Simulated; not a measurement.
Total energies of `O[SiH]1CB(S)N1`.

```xyz
12

O    -2.470    0.282    0.241
Si   -0.933   -0.028    0.728
C     0.436    1.013    0.019
B     0.904   -0.402   -0.559
S     2.393   -0.889   -1.466
N    -0.132   -1.285   -0.161
H    -3.155    0.265    0.909
H    -0.967   -0.256    2.200
H     0.114    1.720   -0.748
H     1.125    1.513    0.699
H     2.923    0.340   -1.545
H    -0.235   -2.272   -0.317
```

The species carries charge 0 and has multiplicity 1. The structure was optimised at the PBE0-D4/def2-TZVP level. It is one conformer, not always the lowest. Basis def2-TZVPP.

RPA on PBE orbitals: Hartree–Fock energy of these orbitals -882.01440 Eh, correlation -1.63748 Eh (frozen core).

| functional | energy without D4 (Eh) | D4 term (kJ/mol) |
| --- | --- | --- |
| revPBE | -884.28365 | -90.7 |
| BLYP | -884.40850 | -67.6 |
| r2SCAN | -884.32777 | -7.6 |
| B97M-V | -884.29618 | – |
| PBE0 | -883.99943 | -26.3 |
| B3LYP | -884.52783 | -50.0 |
| HSE06 (plane-wave form) | -883.97527 | -24.5 |
| BHLYP | -884.37942 | -38.6 |
| CAM-B3LYP | -884.41524 | -26.8 |
| LC-ωPBE | -884.15645 | – |
| ωB97X-V | -884.32173 | – |
| ωB97M-V | -884.37477 | – |
| B2PLYP | -884.08664 | – |
| PBE-QIDH | -883.80533 | – |

Task: Give the same for LDA (SPW92), PBE, r2SCANh, r2SCAN0. (Best estimate.)

Result: Computed: 
```tsv
functional	energy without D4 (Eh)	D4 term (kJ/mol)
LDA (SPW92)	-880.31857	–
PBE	-883.92055	-30.9
r2SCANh	-884.31540	-8.1
r2SCAN0	-884.29813	-9.0
```

B3LYP takes the VWN-RPA correlation (the form of Gaussian; ORCA's B3LYP/G). HSE06 is the plane-wave form, built on full-range PBE exchange. The double hybrids freeze the cores in their second-order part.

LC-ωPBE has ω = 0.4 bohr⁻¹.

Wall times of runs on this molecule (12 atoms): LC-wPBE/def2-TZVPP single point, 1.6 s; PBE0-D4/def2-TZVPP single point, 1.8 s; B97M-V/def2-TZVPP single point, 3.9 s; wB97M-V/def2-TZVPP single point, 6 s; PBE0-D4/def2-TZVP relaxation, 18 s; PBE0-D4/def2-TZVP vibrational analysis, 90 s. They ran on 4 threads of AMD EPYC 9R45. The hosts were shared, so the times are rough. The program was a development build.
